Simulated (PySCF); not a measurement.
Predicted microwave data (PySCF, PBE0-D3(BJ)/def2-SVP geometry optimisation, gas phase) for one isomer of C6H4BrCl:

```
Rotational constants : A = 5668, B = 442.4, C = 410.4 MHz
Dipole components    : |μa| = 0.03 D, |μb| = 0.00 D, |μc| = 0.00 D
Inertial defect      : 0.00 u·Å²
κ                    : -0.99
```

Problem. Which candidate fits, each taken in the one conformer that was computed?
A. 4-bromochlorobenzene (`c1(Cl)ccc(Br)cc1`)
B. 1-bromo-3-chlorobenzene (`c1(Cl)cccc(c1)Br`)

Solution. A. It is Clc1ccc(Br)cc1, a near-prolate asymmetric top, point group C2v. The candidates at the same level (rigid rotor, commonest isotopes):

| SMILES | A (MHz) | B (MHz) | C (MHz) | μa (D) | μb (D) | μc (D) | Δ (u·Å²) | point group | rotor |
| --- | --- | --- | --- | --- | --- | --- | --- | --- | --- |
| Clc1cccc(Br)c1 | 2574 | 568.0 | 465.3 | 0.22 | 1.47 | 0.00 | 0.00 | Cs | near-prolate asymmetric top |
| Clc1ccc(Br)cc1 | 5668 | 442.4 | 410.4 | 0.03 | 0.00 | 0.00 | 0.00 | C2v | near-prolate asymmetric top |

`Clc1cccc(Br)c1` has A 55 % too low. In the right answer the symmetry axis of this C2v structure is a, so μb and μc vanish by symmetry. No structure here is proved a minimum.

Of two timed runs behind this (PBE0-D3(BJ)/def2-SVP geometry optimisation; inputs of 12 atoms), the shorter needed 58 s of wall time and the longer 61 s, on one thread of Arm Neoverse V1 or Intel Xeon Platinum 8488C. The hosts were shared with other jobs.
